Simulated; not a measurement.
Isolated molecules relaxed with PBE0-D4/def2-TZVP; ΔE leaves out vibrations. CCSD(T)/CBS adds triple-zeta CCSD(T) − MP2 to the extrapolated MP2 energy (def2 sets, frozen cores). DFT in def2-TZVPP. B3LYP here is the variant with VWN-RPA as its local correlation; programs differ in this. Each species was taken in one conformer, which may not be the lowest. Close contacts that the SMILES don't draw, and that count in the energies: S···Al 2.56 Å in `[CH3][AlH][O]CS`; S···Al 2.54 Å in `[AlH2][O]CS`.

Reaction (substitution at a C–Al bond): `[CH3][AlH][O]CS` + `COCCO` → `COCCOC` + `[AlH2][O]CS`

| level | ΔE (kJ/mol) | difference from CCSD(T)/CBS |
| --- | --- | --- |
| PBE-D4 | 94.9 | -3.4 |
| ωB97X-V | 89.4 | -8.9 |
| ωB97M-V | 96.2 | -2.1 |
| B2PLYP | 94.0 | -4.3 |
| PBE0 | 96.7 | -1.6 |
| B3LYP | 91.5 | -6.8 |
| CCSD/def2-TZVPP | 93.8 | -4.5 |
| CCSD(T)/def2-TZVPP | 94.5 | -3.8 |
| MP2/def2-QZVPP | 102.7 | 4.4 |
| SCS-MP2/def2-QZVPP | 95.5 | -2.8 |
| CCSD(T)/CBS | 98.3 | 0 |

Largest T1 diagnostic among the species: 0.012.

In def2-TZVPP, CCSD(T) changes the Hartree–Fock value by +12.5 kJ/mol (the triples alone add +0.7 kJ/mol) and MP2 changes it by +18.5 kJ/mol.

CCSD(T)/CBS has its own doubt, a few kJ/mol and more with outer-core shells, so smaller differences from it don't rank the levels.

Wall-clock times of runs on species here: PBE0-D4/def2-TZVP vibrational analysis (3 runs), 2.2 to 3.9 min each. They ran on 2 to 4 threads of AMD EPYC 7R13 or AMD EPYC 7R43 (where recorded), plus one NVIDIA H100 GPU for one of the runs. Some shared hosts and GPUs; development build.
